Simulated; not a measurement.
Starting geometry of a relaxation: Mo(O)2(OH)2 (intended: SMILES [O]=[Mo](=[O])([OH])[OH]), all coordinates scaled by 1.25.

```xyz
7

Mo     0.5025     0.0009     0.0766
O      1.8384     0.9609    -1.1526
O      1.5004    -0.9454     1.6017
O     -0.5931    -1.5026    -1.1029
H     -0.9271    -2.3932    -1.8419
O     -0.8818     1.4827     0.9324
H     -1.4391     2.3968     1.4867
```
Charge 0, spin multiplicity 1.

The numbers are results of B3LYP (VWN5)/def2-TZVP with def2 ECPs, restricted, not measurements.

After 32 energy evaluations the energy has fallen by 888.1 kJ/mol and the intended bonds are there. Against the start: Newly counted as bonds: O4–H5 (1.20 → 0.96 Å), O6–H7 (1.21 → 0.96 Å). The end point (C2): minimum.

Final geometry:
```xyz
7

Mo     0.3755     0.0010     0.0560
O      1.5276     0.5349    -1.0578
O      1.1554    -0.5272     1.4579
O     -0.6057    -1.4360    -0.6657
H     -0.6109    -1.6673    -1.6014
O     -0.7813     1.4323     0.4588
H     -1.0605     1.6624     1.3521
```

Bonds are judged by distance (1.2 times the sum of covalent radii, 1.32 for bridging hydrogen, 1.5 where pieces are held stiffly; atoms across a flat four-ring of two O, N, S or halogen bridges, and doubly bridged s-block atoms, are not joined).
